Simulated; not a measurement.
Program: an electronic-structure code.

Input:

```yaml
crystal:
  periodic: [false, false, false]
  atoms:
    - { symbol: Mo, position_ang: [-0.284414, -0.227161, -0.279265] }
    - { symbol: F, position_ang: [-0.182037, 0.002154, 1.508995] }
    - { symbol: F, position_ang: [1.514804, -0.178453, -0.401706] }
    - { symbol: F, position_ang: [-0.378419, 1.553443, -0.526206] }
    - { symbol: F, position_ang: [-2.085138, -0.304535, -0.160722] }
    - { symbol: F, position_ang: [-0.208662, -2.017626, -0.042807] }
    - { symbol: F, position_ang: [-0.39841, -0.481175, -2.06337] }
    - { symbol: S, position_ang: [2.369233, 2.369535, 1.929178] }
    - { symbol: H, position_ang: [3.233001, 1.352919, 1.799934] }
    - { symbol: H, position_ang: [1.754342, 1.8049, 2.978169] }
basis:
  gaussian: { orbitals: def2-SVP }
hamiltonian:
  xc: { name: BHLYP }
neb:
  order_check: false
  images: 5
  f_tol: 0.03
  max_iterations: 8
  initial_path: linear
  final_atoms:
    - { symbol: Mo, position_ang: [0.19799454, 0.17929863, -0.35609866] }
    - { symbol: F, position_ang: [0.93291871, 0.61205718, 3.09890678] }
    - { symbol: F, position_ang: [1.55767682, -0.81435354, 0.33948573] }
    - { symbol: F, position_ang: [-0.80841702, 1.56974713, -0.92704341] }
    - { symbol: F, position_ang: [-0.8299535, 0.2179192, 1.18689652] }
    - { symbol: F, position_ang: [-0.64113796, -1.43205355, -0.59439037] }
    - { symbol: F, position_ang: [0.7259278, 0.0079759, -2.08433016] }
    - { symbol: S, position_ang: [1.60147624, 1.90023189, 0.30963044] }
    - { symbol: H, position_ang: [2.51489476, 1.18259378, 0.98093234] }
```

Run as:

```bash
$ dft run input.yaml --threads 4 --pin off --max-ram 5120MiB --backend cpu --events-out ev --progress --plain --runs-dir out
```

Question: What does the program answer?

Answer: The input was rejected before any iteration.

```
Error: invalid value for `neb.final_atoms`: lists 9 atoms but crystal.atoms has 10 — the final endpoint must contain the same atoms in the same order
```

Cost: the BHLYP/def2-SVP path search behind this (10 atoms in its input) lasted 0.03 s of wall time on 4 threads of Arm Neoverse V1. The host was shared, so the time is rough. The program was a development build.
